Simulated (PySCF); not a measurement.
## TlAt: frontier orbitals

revPBE at R = 2.948 Å; Tl cc-pVDZ-PP with ECP60, At cc-pVDZ-PP with ECP60; scalar-relativistic core potentials (PySCF 2.14). State: ¹Σ⁺ (singlet), closed shell. Only the outer orbitals are listed, counted within each symmetry, core potentials removing the inner ones.

| orbital | occ. | ε (eV) | on Tl (%) | main shells (%) |
| --- | --- | --- | --- | --- |
| 8σ | 2 | -10.13 | 89 | 89 Tl s, 9 At p |
| 9σ | 2 | -5.70 | 29 | 71 At p, 20 Tl p, 8 Tl s |
| 5π | 2 | -5.49 | 7 | 93 At p |
| 5π | 2 | -5.49 | 7 | 93 At p |
| 6π | 0 | -2.43 | 94 | 94 Tl p |
| 6π | 0 | -2.43 | 94 | 94 Tl p |
| 10σ | 0 | -0.97 | 86 | 84 Tl p, 16 At p |

Q: Which are the highest filled and the lowest empty level, where do they sit, and how wide is the gap?

A: Highest filled 5π at -5.49 eV (in %: 93 At p); lowest empty 6π at -2.43 eV (in %: 94 Tl p); the gap at revPBE is 3.06 eV.

| Property | Result |
| --- | --- |
| bond order (Mayer) | 1.12 |
| ⟨S²⟩ | 0.000 |
| charge on Tl (Mulliken, basis-dependent) | 0.34 |
| charge on Tl (Löwdin, basis-dependent) | 0.21 |
| dipole moment (positive dipole means Tl(−)At(+)) | -4.02 D |

Spin–orbit coupling is left out, which matters for elements this heavy, above all for dissociation energies.
